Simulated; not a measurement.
A single point on C₂H₉NO₂Sn (`C[O][SnH]([NH2])[O]C`).

```yaml
crystal:
  periodic: [false, false, false]
  atoms:
    - {symbol: C, position_ang: [0.625058, -0.743081, -2.473016]}
    - {symbol: O, position_ang: [0.219294, -1.427504, -1.310194]}
    - {symbol: Sn, position_ang: [0.382877, -0.583372, 0.443249]}
    - {symbol: N, position_ang: [-0.846417, -1.491644, 1.739541]}
    - {symbol: O, position_ang: [-0.339524, 1.200182, 0.085516]}
    - {symbol: C, position_ang: [-0.485279, 2.128989, 1.130910]}
    - {symbol: H, position_ang: [1.713052, -0.593914, -2.508794]}
    - {symbol: H, position_ang: [0.141697, 0.235619, -2.570070]}
    - {symbol: H, position_ang: [0.344425, -1.350833, -3.338095]}
    - {symbol: H, position_ang: [1.986996, -0.503854, 1.019545]}
    - {symbol: H, position_ang: [-1.711822, -1.804408, 1.318694]}
    - {symbol: H, position_ang: [-0.432876, -2.272866, 2.230654]}
    - {symbol: H, position_ang: [-0.960620, 3.027248, 0.725995]}
    - {symbol: H, position_ang: [0.480254, 2.429863, 1.561933]}
    - {symbol: H, position_ang: [-1.117115, 1.749576, 1.944143]}
basis:
  gaussian: {orbitals: def2-QZVPP}
correlation: {method: mp2}
```

```sh
$ dft run in.yaml --threads 2 --pin off --events-out ev --progress --plain --max-ram 32768MiB --backend cuda --devices 0, --max-vram 18GiB
```

Output, abridged:

```
Functional definition: HF
3855 factors; integrals over basis functions are off by at most 9.2e-4 eV
mean field evaluation 1: about -13561.4987 eV, gradient 6.0e1 eV
mean field evaluation 2: about -13561.6498 eV, gradient 6.0e1 eV
mean field evaluation 4: about -13568.7622 eV, gradient 5.1e0 eV
mean field evaluation 8: about -13568.8497 eV, gradient 4.3e-1 eV
mean field -13568.85065829 eV, -498.6460643948 hartree, gradient 8.9e-6 eV, S^2 0.000000; 0 other end points of the search recorded, 0 dependent functions left out
9 core orbitals not correlated: weight in the atoms' cores, before any rotation towards them, 1.000 or more for the frozen orbitals, at most 0.000 for the correlated occupied ones
reference -13568.85065829 eV, -498.6460643948 hartree; 24, 24 occupied and 604, 604 virtual orbitals, 3855 factors
second order -45.26623660 eV of doubles, -0.00000000 eV of singles
Total energy: -13614.11689489 eV, -500.3095679073 hartree
```

Hardware: 2 threads of an AMD EPYC 7R13 on a shared host and a share of an NVIDIA H100 80 GB. Wall time 10 s, peak host memory 1.2 GiB.
